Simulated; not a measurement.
`[SiH3]CBS` + `[GeH3][SeH]` → `[SiH3][Se][GeH3]` + `CBS` at 298.15 K and 1 bar (ligand exchange at the Si–C bond).

Calculated with an electronic-structure code (gas phase, PBE0-D4/def2-TZVP geometries, no zero-point term in ΔE). CBS: MP2 limit from def2 TZ/QZ plus the TZ coupled-cluster correction, frozen cores. For Ge, Se outer-core shells are correlated without core-valence functions, which leaves a few kJ/mol of doubt a bond. Scalar relativity is left out up to krypton. One conformer a species, not always the lowest.

| species | CCSD(T)/CBS energy (Eh) | H − E (kJ/mol) | S (J/(mol·K)) |
| --- | --- | --- | --- |
| `[SiH3]CBS` | -753.94430 | 216.7 | 339.1 |
| `[GeH3][SeH]` | -4479.23116 | 96.5 | 300.6 |
| `[SiH3][Se][GeH3]` | -4769.53721 | 150.8 | 367.3 |
| `CBS` | -463.66090 | 169.8 | 285.8 |

H − E and S are ideal-gas, rigid-rotor, harmonic terms from PBE0-D4/def2-TZVP, for one conformer and one mirror image of each species. 1 Eh = 2625.50 kJ/mol, R = 8.31446 J/(mol·K).

Question: By hand: ΔE, ΔH, ΔS and ΔG.

Answer: ΔE = (-4769.53721) + (-463.66090) − (-753.94430) − (-4479.23116) = -0.02265 Eh = -59.5 kJ/mol. Δ(H − E) = 150.8 + 169.8 − 216.7 − 96.5 = 7.4, so ΔH = -52.1 kJ/mol. ΔS = 367.3 + 285.8 − 339.1 − 300.6 = 13.4 J/(mol·K). ΔG = -52.1 − 298.15 × (13.4)/1000 = -56.1 kJ/mol.

Question: By hand: the equilibrium constant, and the temperature at which ΔG would vanish if ΔH and ΔS stayed fixed.

Answer: log₁₀ K = −ΔG/(RT ln 10) = 9.8. ΔH and −TΔS have one sign here, so there is no such temperature.

The number of gas molecules stays the same, so ΔS is small and ΔH decides. A doubt of 5 kJ/mol in ΔE shifts log₁₀ K by 0.9 here. Other conformers and mirror images would add mixing entropy, several J/(mol·K) or more a flexible species. Modes under 60 cm⁻¹, often nearly free rotors, make the harmonic entropy too high. These are equilibria of isolated gas molecules and say nothing of rates. Largest T1 diagnostic: 0.013 (customary marks: 0.02 for closed shells, 0.045 for open ones).

Wall-clock times of runs on species here (6 to 11 atoms): PBE0-D4/def2-TZVP relaxation (4 runs), 11 to 56 s each; PBE0-D4/def2-TZVP vibrational analysis (4 runs), 59 s to 3.5 min each. They ran on 2 to 4 threads of various Arm Neoverse and Intel Xeon processors (where recorded). Some hosts were shared, so the times are rough. The program was a development build.
